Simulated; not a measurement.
All-electron atom: Mg+ in [Ne] 3s1.

Method: scalar-relativistic Kohn-Sham, LDA (Slater exchange, VWN5 correlation), spin-unpolarised, spherical densities, finite nucleus; Fermi nuclear charge, rms radius 3.057 fm; computed with a radial shooting solver on a logarithmic mesh with Libxc functionals.

Energy parts (Ry):
part                      energy
total                 -398.32764
kinetic                398.33558
electron-nucleus      -950.14126
Hartree                184.05687
exchange-correlation   -30.57883

Orbitals (lengths in bohr, moments of r in powers of bohr; r(90%) holds 90 % of the orbital's charge):
orbital  occ.  eigenvalue (Ry)    <r^2>     <r>  r(90%)   <1/r>
1s          2        -92.80528  0.02317  0.1311   0.234   11.58
2s          2         -6.49865   0.5903  0.7000    1.11   2.094
2p          6         -4.10368   0.6094  0.6886    1.18   1.958
3s          1         -0.84674    8.900   2.777    4.20  0.4822
3p          0         -0.52611    13.87   3.455    5.28  0.3815
4s          0         -0.23940    55.11   6.958    10.2  0.1970

The highest occupied level is 3s at -11.520 eV. The electron density at the nucleus is 1150 e/bohr^3 (large components only). For comparison, the ionisation energy in NIST's Atomic Spectra Database is 15.035 eV (measured). In exact Kohn-Sham theory the highest level is minus the ionisation energy, but local and semilocal functionals leave it too shallow, through self-interaction and a potential that decays too fast; potentials with the right tail come closer. The density falls to 0.001 e/bohr^3 at r = 3.80 bohr.

Beside tabulated values, note that spin-unpolarised runs miss the spin-polarisation part of the exchange energy of open shells.

Run time: the run behind this took 0.06 s of wall time on one thread (processor not recorded).
